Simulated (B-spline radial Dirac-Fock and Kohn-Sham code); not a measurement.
The N7-O45O45 Auger spectrum of Fm³⁺

System: Fm³⁺ in the configuration [Rn] 5f9 6d2 (not the ground configuration).

The run's input, task.json:

```json
{"items": [{
  "Z": 100,
  "q": 3,
  "cfg": [[1, 0, 2], [2, 0, 2], [2, 1, 6], [3, 0, 2], [3, 1, 6], [3, 2, 10], [4, 0, 2], [4, 1, 6], [4, 2, 10], [4, 3, 14], [5, 0, 2], [5, 1, 6], [5, 2, 10], [5, 3, 9], [6, 0, 2], [6, 1, 6], [6, 2, 2]],
  "A": 257,
  "rrms": 5.8852,
  "do": ["binding", "quiet", "double"]
}]}
```

Run with: `python xray_run.py task.json out`

These are calculated numbers from a B-spline atomic structure program; the model is Dirac-Fock ΔSCF + Breit + QED. The two-hole levels come from diagonalising the Coulomb interaction among the jj configurations; intensities are independent-particle Coulomb rates. Kinetic energies are from the vacuum level. Electron correlation is not included. Open outer shells are spectators and are not coupled to the holes.

```
kinetic energy (eV)  J  leading jj holes (weight)  leading LS term (weight)
              192.6  0                O4O4 (0.98)                ¹S0 (0.54)
              198.9  2                O4O4 (0.99)                ³F2 (0.58)
              210.8  4                O4O5 (0.99)                ¹G4 (0.88)
              211.4  1                O4O5 (1.00)                ³P1 (1.00)
              212.4  2                O4O5 (0.99)                ³P2 (0.51)
              214.7  3                O4O5 (1.00)                ³F3 (1.00)
              221.8  0                O5O5 (0.98)                ³P0 (0.54)
              226.6  2                O5O5 (1.00)                ¹D2 (0.49)
              228.8  4                O5O5 (0.99)                ³F4 (0.88)
```

The intensity is shared as follows: 210.8 eV 50.6 %, 228.8 eV 22.0 %, 226.6 eV 9.1 %, 214.7 eV 7.0 %, 212.4 eV 4.8 %, 198.9 eV 3.0 %, 192.6 eV 2.9 %, 221.8 eV 0.5 %, 211.4 eV 0.0 %.

The strongest line, by its leading LS label ¹G4, lies at 210.8 eV. The mean weight of the leading component is 0.99 in jj and 0.71 in LS coupling, so jj labels describe these levels better.
